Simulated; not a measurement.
Reactions of AlBH4O, SMILES `[BH2][AlH][OH]`.

Isolated molecules relaxed with PBE0-D4/def2-TZVP; ΔE leaves out vibrations. CCSD(T)/CBS is the MP2 limit (def2-TZVPP, def2-QZVPP) plus CCSD(T) − MP2 in def2-TZVPP, frozen cores. This one scheme is used for every species. Double bonds are as drawn, so ΔE can hold a change between cis and trans. DFT in def2-TZVPP. For Br, Ge, Se outer-core shells are correlated without core-valence functions, which leaves a few kJ/mol of doubt a bond. Scalar relativity is left out up to krypton. One conformer a species, not always the lowest.

| reaction | CCSD(T)/CBS(def2) (kJ/mol) |
| --- | --- |
| `[BH2][AlH][OH]` + `N=C[SeH]` → `[OH][AlH][BH][SeH]` + `C=N` | ? |
| `[BH2][AlH][OH]` + `C=CBC=C` → `BBC=C` + `C=[CH][AlH][OH]` | -3 |
| `[BH2][AlH][OH]` + `[SH][GeH3]` → `B[S][GeH3]` + `[OH][AlH2]` | ? |
| `[BH2][AlH][OH]` + `BN(C)[SiH3]` → `[BH2][AlH][N](C)[SiH3]` + `BO` | 45 |
| `[BH2][AlH][OH]` + NH₃ → `[NH2][AlH][OH]` + BH₃ | -121 |
| `[BH2][AlH][OH]` + `O[Si](O)(O)O` → `BO[Si](O)(O)O` + `[OH][AlH2]` | -160 |
| `[BH2][AlH][OH]` + CH₃SH → `C[S][AlH][OH]` + BH₃ | -138 |
| `[BH2][AlH][OH]` + `O/C=C\F` → `[OH][AlH]/[CH]=C/F` + `BO` | -274 |
| `[BH2][AlH][OH]` + `CNCOC` → `BNCOC` + `[CH3][AlH][OH]` | -252 |
| `[BH2][AlH][OH]` + `C=CBr` → `BC(=C)Br` + `[OH][AlH2]` | ? |

Q: Fill in the missing values. (Estimate.)

A: The calculation gave: `[BH2][AlH][OH]` + `N=C[SeH]` → `[OH][AlH][BH][SeH]` + `C=N`: -142.0 kJ/mol; `[BH2][AlH][OH]` + `[SH][GeH3]` → `B[S][GeH3]` + `[OH][AlH2]`: -128.2 kJ/mol; `[BH2][AlH][OH]` + `C=CBr` → `BC(=C)Br` + `[OH][AlH2]`: -60.5 kJ/mol.

Largest T1 diagnostic: 0.014, for `[OH][AlH][BH][SeH]`.

Wall-clock times of runs on species here (4 to 14 atoms): PBE0-D4/def2-TZVPP single point (27 runs), 0.35 to 12 s each; PBE0-D4/def2-TZVP relaxation (27 runs), 2 to 97 s each; MP2/def2-QZVPP single point (19 runs), 6 to 55 s each; PBE0-D4/def2-TZVP vibrational analysis (24 runs), 3.5 s to 6.6 min each. They ran on 2 to 4 threads of various AMD EPYC, Arm Neoverse and Intel Xeon processors (where recorded). Some hosts were shared with other jobs. The program was a development build.
